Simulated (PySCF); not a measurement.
All values are calculated (PySCF 2.14): NMR shieldings at PBE0/pcSseg-1/GIAO, structure optimised with GFN2-xTB. No solvent, no relativistic terms, one computed conformer, fast rotation and ring inversion assumed for equivalent nuclei.

Chemical shifts δ = σref − σ; 1H and 13C against TMS, all at this level. Shifts are as computed. Against solution values, carbons near 30 ppm lie about +3 ppm off and those near 130 ppm about +5 ppm. Of 1211 compounds with measured shifts, 218 miss one by over three times the rms of a fit or turn the order of signals round; such compounds aren't used in these exercises.

(1) Order these molecules by the shift of their most shielded carbon, lowest δ first.
A. CCC1=NN(C)CC1
B. C/C=N/N([SiH3])CC(F)(F)F
C. C#C/C=C(/F)C#CC(F)F
D. CC

(2) Order these molecules by the shift of their most shielded carbon-bound hydrogen, lowest δ first.
A. C#C/C=C(/F)C#CC(F)F
B. Cc1nnc(C)o1
C. CCC1=NN(C)CC1
D. C/C=N/N([SiH3])CC(F)(F)F

(3) How many 13C and 1H signals does each give (equivalence by symmetry and fast rotation, but not about amide C–N or C=N bonds)? `CCC1=NN(C)CC1`, `CC`, `C#C/C=C(/F)C#CC(F)F`, `Cc1nnc(C)o1`, `C/C=N/N([SiH3])CC(F)(F)F`

Results:

(1) D (9.5 ppm, methyl carbon), A (15.3 ppm, methyl carbon), B (23.3 ppm, methyl carbon), C (80.1 ppm, alkyne carbon).

(2) C (1.06 ppm, hydrogen on a methyl carbon), D (2.12 ppm, hydrogen on a methyl carbon), B (2.59 ppm, hydrogen on a methyl carbon on an aromatic ring), A (3.43 ppm, hydrogen on a terminal alkyne carbon).

(3) CCC1=NN(C)CC1: 6 C, 5 H; CC: 1 C, 1 H; C#C/C=C(/F)C#CC(F)F: 7 C, 3 H; Cc1nnc(C)o1: 2 C, 1 H; C/C=N/N([SiH3])CC(F)(F)F: 4 C, 4 H.

Cost: 5 timed runs behind this (PBE0/pcSseg-1 NMR shielding; inputs of 8 to 20 atoms) needed 6 to 90 s of wall time each (median 44 s), on one thread of Arm Neoverse N1 or Arm Neoverse V2 (where recorded). Some hosts were shared, so the times are rough.
